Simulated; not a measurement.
Effect of the nuclear size on the fermium ion Fm3+, [Rn] 5f11. Method: Dirac Kohn-Sham, BLYP, spin-unpolarised, spherical densities, finite nucleus; open shells fill j = l - 1/2 first; Fermi nuclear charge, rms radius 5.89 fm; computed with a radial shooting solver on a logarithmic mesh with Libxc functionals. The rms radius is varied about that value; shifts are against it.

rms radius (fm) = 5.0848: total energy shift (eV) -204; density at nucleus (e/bohr^3) 1.348e+07; 1s1/2 shift (meV) -76800; 2s1/2 shift (meV) -14200; 5p1/2 shift (meV) -24.7; 6s1/2 shift (meV) -52.5; 6p1/2 shift (meV) -3.89; 5f7/2 shift (meV) 4.04; 7s1/2 (empty) shift (meV) -8.38
rms radius (fm) = 5.6969: total energy shift (eV) -48.9; density at nucleus (e/bohr^3) 1.246e+07; 1s1/2 shift (meV) -18400; 2s1/2 shift (meV) -3390; 5p1/2 shift (meV) -5.94; 6s1/2 shift (meV) -12.6; 6p1/2 shift (meV) -0.933; 5f7/2 shift (meV) 0.968; 7s1/2 (empty) shift (meV) -2.01
rms radius (fm) = 5.8852: total energy shift (eV) 0; density at nucleus (e/bohr^3) 1.218e+07; 1s1/2 shift (meV) 0.000; 2s1/2 shift (meV) 0.000; 5p1/2 shift (meV) 0.000; 6s1/2 shift (meV) 0.000; 6p1/2 shift (meV) 0.000; 5f7/2 shift (meV) 0.000; 7s1/2 (empty) shift (meV) 0.000
rms radius (fm) = 6.1088: total energy shift (eV) 58.7; density at nucleus (e/bohr^3) 1.187e+07; 1s1/2 shift (meV) 22100; 2s1/2 shift (meV) 4070; 5p1/2 shift (meV) 7.14; 6s1/2 shift (meV) 15.1; 6p1/2 shift (meV) 1.12; 5f7/2 shift (meV) -1.16; 7s1/2 (empty) shift (meV) 2.41
rms radius (fm) = 7.3094: total energy shift (eV) 385; density at nucleus (e/bohr^3) 1.048e+07; 1s1/2 shift (meV) 145000; 2s1/2 shift (meV) 26700; 5p1/2 shift (meV) 47.1; 6s1/2 shift (meV) 98.7; 6p1/2 shift (meV) 7.40; 5f7/2 shift (meV) -7.63; 7s1/2 (empty) shift (meV) 15.8

Slopes of the eigenvalues against <r^2> in GHz/fm^2, as finite differences over the two radii next to the reference (eigenvalue slopes, not the field-shift constants of lines): 1s1/2 2010000, 2s1/2 371000, 5p1/2 650, 6s1/2 1370, 6p1/2 102, 5f7/2 -106, 7s1/2 (empty) 219.

Time and hardware: 5 timed runs behind this needed 0.18 to 0.19 s of wall time each (median 0.18 s), on one thread of AMD EPYC 7R43. The hosts were shared with other jobs, which can slow a run.
